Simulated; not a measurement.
Reactions of CH₇OSbSi, SMILES `C[SiH](O)[SbH2]`.

Program: an electronic-structure code. Geometries: PBE0-D4/def2-TZVP. ΔE: electronic, gas phase. CCSD(T)/CBS is the MP2 limit (def2-TZVPP, def2-QZVPP) plus CCSD(T) − MP2 in def2-TZVPP, frozen cores. This one scheme is used for every species, atoms too. Functionals use def2-TZVPP. Open shells (•) are unrestricted, without spin–orbit coupling. Spin–orbit coupling would lower the free atoms: a little for C, O, Si. def2 core potentials past Kr. Bonds to Sb are less sure, by a few kJ/mol each and by 10 to 20 or more in all where they break to atoms, as the def2 sets lack core-valence functions. Each species was taken in one conformer, which may not be the lowest.

```tsv
reaction	CCSD(T)/CBS(def2) (kJ/mol)
`C[SiH](O)[SbH2]` + CH₃SH → `C[S][SbH2]` + `C[SiH2]O`	-11
`C[SiH](O)[SbH2]` + SiH₄ → `C[SiH]([SiH3])[SbH2]` + H₂O	?
`C[SiH](O)[SbH2]` → `C[O][SbH][SiH3]`	196
`C[SiH](O)[SbH2]` + HCl → `C[SiH](Cl)[SbH2]` + H₂O	-17
`C[SiH](O)[SbH2]` + `O[SiH2]F` → `C[Si@H](O)[Si@H](O)F` + `[SbH3]`	50
`C[SiH](O)[SbH2]` → C• + 7 H• + O• + Sb• + Si•	3606
`C[SiH](O)[SbH2]` + H₂O → `C[SiH](O)O` + `[SbH3]`	-82
`C[SiH](O)[SbH2]` + `O[SiH2]O` → `C[SiH](O)O[SiH2]O` + `[SbH3]`	?
`C[SiH](O)[SbH2]` + `CCN` → `CC[NH][SbH2]` + `C[SiH2]O`	47
`C[SiH](O)[SbH2]` → `O[SiH]` + `[CH3][SbH2]`	?
```

**Question.** Fill in the missing values. (Best estimate.)

**Answer.** Computed: `C[SiH](O)[SbH2]` + SiH₄ → `C[SiH]([SiH3])[SbH2]` + H₂O: +76.1 kJ/mol; `C[SiH](O)[SbH2]` + `O[SiH2]O` → `C[SiH](O)O[SiH2]O` + `[SbH3]`: -104.0 kJ/mol; `C[SiH](O)[SbH2]` → `O[SiH]` + `[CH3][SbH2]`: +243.2 kJ/mol.

Largest T1 diagnostic: 0.016, for `O[SiH]`.

Wall times of runs on species here (2 to 14 atoms): PBE0-D4/def2-TZVPP single point (20 runs), 0.2 to 9 s each on 2 to 4 threads, plus one NVIDIA H100 GPU for one of the runs; PBE0-D4/def2-TZVP vibrational analysis (17 runs), 0.8 s to 5.2 min each on 2 to 4 threads, plus one NVIDIA H100 GPU for one of the runs. They ran on various AMD EPYC, Arm Neoverse and Intel Xeon processors (where recorded). Some hosts and some GPUs were shared, so the times are rough. The program was a development build.
